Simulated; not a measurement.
A made-up structure of CHCl2Si (charge -1), singlet:

Si1  (-0.291, -1.412, -1.095)
C2  (0.178, -0.317, 0.214)
Cl3  (1.029, -1.248, 1.460)
Cl4  (-0.089, 1.422, 0.383)
H5  (-0.727, 1.537, -0.778)
(Å)

It is relaxed with PBE-D4/def2-SVPD and then PBE0-D4/def2-TZVPD. Atoms count as bonded within 1.22 times the sum of their covalent radii (H–H: 0.88 Å). The end point is not checked to be a true minimum.

Q: Does its bonding change? (Judge from chemistry; the calculation decides.)

A: The calculation gives: Yes. Formed: Si1–H5; broken: Cl4–H5.

Where it ends: The first stage lowers the energy by 5.10 eV in 13 steps. It ends as CHCl₂Si ([SiH][C]([Cl])[Cl]), total charge -1:
Si1  (-0.445, -0.768, -1.137)
C2  (0.229, -0.146, 0.375)
Cl3  (1.055, -1.210, 1.526)
Cl4  (0.233, 1.503, 1.018)
H5  (-0.972, 0.603, -1.599)
(Å)

Labels in which every atom is bracketed show which atoms are joined, not bond orders.

For scale, one of the runs: PBE0-D4/def2-TZVPD relaxation, 181 basis functions, launched by `dft run in.yaml --threads 2 --pin off --events-out ev --progress --plain --max-ram 4352MiB`. The run took about 29 s on 2 CPU threads of an Arm Neoverse V1 (shared host).
